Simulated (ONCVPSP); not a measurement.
# PBE ONCV dataset for Fr (Z = 87), fully relativistic all-electron reference.

The input file (ONCVPSP 4.0.1):

```
# ATOM AND REFERENCE CONFIGURATION
# atsym  z   nc   nv     iexc    psfile
  Fr 87.00   14    2        4      upf
#
#   n    l    f
    1    0    2.00
    2    0    2.00
    2    1    6.00
    3    0    2.00
    3    1    6.00
    3    2   10.00
    4    0    2.00
    4    1    6.00
    4    2   10.00
    4    3   14.00
    5    0    2.00
    5    1    6.00
    5    2   10.00
    6    0    2.00
    6    1    6.00
    7    0    0.75
#
# PSEUDOPOTENTIAL AND OPTIMIZATION
# lmax
    2
#
#   l,   rc,      ep,       ncon, nbas, qcut
    0    3.35    0.00    4    8    1.70
    1    2.35    0.00    4    7    3.00
    2    3.25    0.27    5    8    2.60
#
# LOCAL POTENTIAL
# lloc, lpopt,  rc(5),   dvloc0
    4    5    1.90    0.00
#
# VANDERBILT-KLEINMAN-BYLANDER PROJECTORs
# l, nproj, debl
    0    2    3.70
    1    2    3.80
    2    2    0.90
#
# MODEL CORE CHARGE
# icmod, fcfact, rcfact
    2    0.30    0.85
#
# LOG DERIVATIVE ANALYSIS
# epsh1, epsh2, depsh
   -2.00    5.00    0.02
#
# OUTPUT GRID
# rlmax, drl
    6.00    0.01
#
# TEST CONFIGURATIONS
# ncnf
    4
# nvcnf
#   n    l    f
    2
    6    1    6.00
    7    0    1.00
#
    2
    6    1    6.00
    7    0    0.00
#
    2
    6    1    6.00
    7    0    0.50
#
    3
    6    1    6.00
    7    0    0.50
    6    2    0.50
#
```

Command:

```bash
oncvpspr.x < Fr.dat > Fr.out
```

Output (shortened: citation, most of the input echo, consistency checks and plot data are left out):

```
ONCVPSP  (Optimized Norm-Conservinng Vanderbilt PSeudopotential)
relativistic version 4.0.1

#   n    l    f        energy (Ha)
    1    0    2.00    -3.7194955D+03
    2    0    2.00    -6.7975279D+02
    2    1    6.00    -5.4714069D+02    -6.5409002D+02
    3    0    2.00    -1.6766615D+02
    3    1    6.00    -1.3179104D+02    -1.5606012D+02
    3    2   10.00    -1.0805027D+02    -1.1310484D+02
    4    0    2.00    -4.0587019D+01
    4    1    6.00    -2.9319173D+01    -3.5458359D+01
    4    2   10.00    -1.9921468D+01    -2.1063087D+01
    4    3   14.00    -8.8497383D+00    -9.1296920D+00
    5    0    2.00    -8.1561149D+00
    5    1    6.00    -4.9613427D+00    -6.2759656D+00
    5    2   10.00    -2.0738281D+00    -2.2561752D+00
    6    0    2.00    -1.0821468D+00
    6    1    6.00    -4.4765861D-01    -6.1520243D-01
    7    0    0.75    -1.1240754D-01

Reference configufation results
  iterations    26
  all-electron total energy (Ha)   -2.43287290D+04

Begin loop to  construct optimized pseudo wave functions
and semi-local pseudopoentials for all angular momenta

   Wellstate for l =  0  n = 11 kap= -1
     eigenvalue =   3.5876
     asymptotic potential =   4.0876
     half-point radius =  5.9556

Calculating optimized projector #   1

 for l=   0

    Fraction of norm inside rc  0.123255
    Optimizing pswf for qcut=   1.71 a_B^-1,  ecut=   1.45 Ha

optimize: ERROR ps0norm > uunorm, code will stop
```

The run stopped because the continuity conditions at rc already need more norm inside rc than the all-electron wave has, so norm conservation cannot be met.

The run took about 0.51 s on one core of a shared server CPU.
